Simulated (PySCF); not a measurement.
C3H9IOSi (SMILES CO[Si](C)(C)I), singlet, at a GFN2-xTB geometry (all electrons, no relativity).

PySCF was given this input:
```python
from pyscf import gto, scf, mcscf, mrpt
import numpy

mol = gto.M(
    atom='''
C     2.640200   -0.533531   -0.842280
O     1.423653   -1.204430   -0.986294
Si   -0.084610   -0.620335   -0.975271
C    -0.468676    0.588419   -2.386208
C    -1.185532   -2.147149   -0.905965
I    -0.360895    0.694853    1.122176
H     2.624732    0.109078    0.042064
H     3.423583   -1.282505   -0.728288
H     2.849794    0.079588   -1.721591
H    -1.498413    0.930648   -2.346643
H    -0.314254    0.118358   -3.353865
H     0.168960    1.468315   -2.340037
H    -0.952910   -2.763552   -0.043711
H    -2.228150   -1.855484   -0.838007
H    -1.066565   -2.757978   -1.794355
''',
    basis='sto-3g',
    charge=0,
    spin=0,
    verbose=4,
)

mf = scf.RHF(mol)
mf.kernel()
mc = mcscf.CASCI(mf, 6, 6)
mc.fix_spin_(ss=0.0)
mc.kernel()
occ = numpy.linalg.eigvalsh(mc.fcisolver.make_rdm1(mc.ci, mc.ncas, mc.nelecas))[::-1]
ss = mc.fcisolver.spin_square(mc.ci, mc.ncas, mc.nelecas)[0]
print('natural occupations', occ.round(4), ' <S^2>', round(ss, 4))
e2 = mrpt.NEVPT(mc).kernel()
print('E(NEVPT2) = %.10f' % (mc.e_tot + e2))
```

What number of basis functions does PySCF with CASCI(6,6)+NEVPT2/STO-3G give?

65

Estimate the NEVPT2 correction that CASCI(6,6)+NEVPT2/STO-3G returns for this input.

-0.2282 Eh

Give the total energy at the level CASCI(6,6)+NEVPT2/STO-3G.

-7327.9425 Eh

What is the computed natural occupations of the active orbitals (CASCI(6,6)+NEVPT2/STO-3G)?

2.00, 2.00, 1.99, 0.01, 0.00, 0.00

Give the SCF-reference HOMO energy at the level CASCI(6,6)+NEVPT2/STO-3G.

-7.11 eV
